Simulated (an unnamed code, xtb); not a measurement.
# CH5InSi: which of two isomers lies lower

Structure I: `[SiH3][CH2][In]`, a singlet. Structure II: `C[SiH2][In]`, a singlet. Both are isolated molecules in the gas phase, relaxed with PBE-D3(BJ)/def2-SVP.

Energies in hartree; the thermal terms are from PBE-D3(BJ)/def2-SVP harmonic frequencies (ideal gas, rigid rotor, one conformer each, 298.15 K, 1 atm) and include the zero-point energy:

|  | I | II |
| --- | --- | --- |
| E, CCSD(T)/def2-TZVP | −519.558317 | −519.560683 |
| zero-point energy | 0.047850 | 0.050683 |
| H(298 K) − E | 0.054524 | 0.057670 |
| G(298 K) − E | 0.016986 | 0.019352 |

Question: Work out ΔE, ΔE₀, ΔH and ΔG for I → II in kcal/mol (1 Eh = 627.51 kcal/mol) and the equilibrium ratio [II]/[I].

Answer: 1. ΔE = −519.560683 − (−519.558317) = −0.002366 Eh = −1.48 kcal/mol.
2. ΔE₀ = ΔE + ΔZPE = −0.002366 + (+0.002833) Eh = +0.29 kcal/mol.
3. ΔH = ΔE + (+0.003146) Eh = +0.49 kcal/mol.
4. ΔG = ΔE + (+0.002366) Eh = +0.00 kcal/mol, so ΔS = (ΔH − ΔG)/T = +6.9 J/(mol K).
5. kT = 0.9442 mEh, so K = [II]/[I] = exp(−ΔG/kT) = exp(+0.00) ≈ 1.

The two are too close for this level to say which is favoured. An error of 1 kcal/mol in ΔG would change K by a factor of 5.4. MP2/def2-TZVP gave ΔE the other sign. Mirror images and further conformers aren't counted.

As drawn, II has 1 In–Si, 1 C–H in place of 1 C–In, 1 Si–H.

Other levels gave ΔE = −5.8 (PBE-D3(BJ)/def2-SVP); −2.7 (HF/def2-TZVP); +0.6 (MP2/def2-TZVP) kcal/mol. The correlated steps freeze 10 core orbitals; the filled d shell of In is correlated, in a basis made for valence electrons. Atoms past krypton carry core potentials in the def2 sets, without spin–orbit terms. Programs: unnamed code.

The unnamed code was a development build.
